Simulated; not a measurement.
Consider the substitution at a C–C bond: `CC#CC` + `[OH][SnH]([OH])[Br]` → `C[O][SnH]([OH])[Br]` + `C#CC`.

Computed with an electronic-structure code on PBE0-D4/def2-TZVP structures; ΔE is electronic, products minus reactants. CBS: MP2 limit from def2 TZ/QZ plus the TZ coupled-cluster correction, frozen cores. This one scheme is used for every species. Functionals use def2-TZVPP. Elements past krypton have def2 core potentials. For Br, Sn outer-core shells are correlated without core-valence functions, which leaves a few kJ/mol of doubt a bond. Scalar relativity is left out up to krypton. Each species was taken in one conformer, which may not be the lowest.

```tsv
level	ΔE (kJ/mol)
PBE-D4	82.5
MP2/def2-TZVPP	82.3
```

Question: What does CCSD(T)/CBS give? (An estimate is asked.)

Answer: the program gave: +76.3 kJ/mol. The listed levels differ from it by 6.2, 6.0 kJ/mol.

Largest T1 diagnostic among the species: 0.012.

The D4 term adds −3.6 kJ/mol with B3LYP and −2.0 kJ/mol with PBE0; it sums over pairs of atoms, weighted by their polarisabilities, and B3LYP, whose exchange is more repulsive, gets the larger term.

B3LYP here is the variant with VWN-RPA as its local correlation; programs differ in this.

CCSD(T)/CBS has its own doubt, a few kJ/mol and more with outer-core shells, so smaller differences from it don't rank the levels.

Wall times of runs on species here (7 to 10 atoms): PBE-D4/def2-TZVPP single point (4 runs), 0.7 to 5 s each on 2 to 4 threads; PBE0-D4/def2-TZVP vibrational analysis (3 runs), 21 to 92 s each on 2 to 4 threads, plus one NVIDIA H100 GPU for one of the runs. They ran on AMD EPYC 7R13 or Arm Neoverse V1 (where recorded). Some hosts and some GPUs were shared, so the times are rough. The program was a development build.
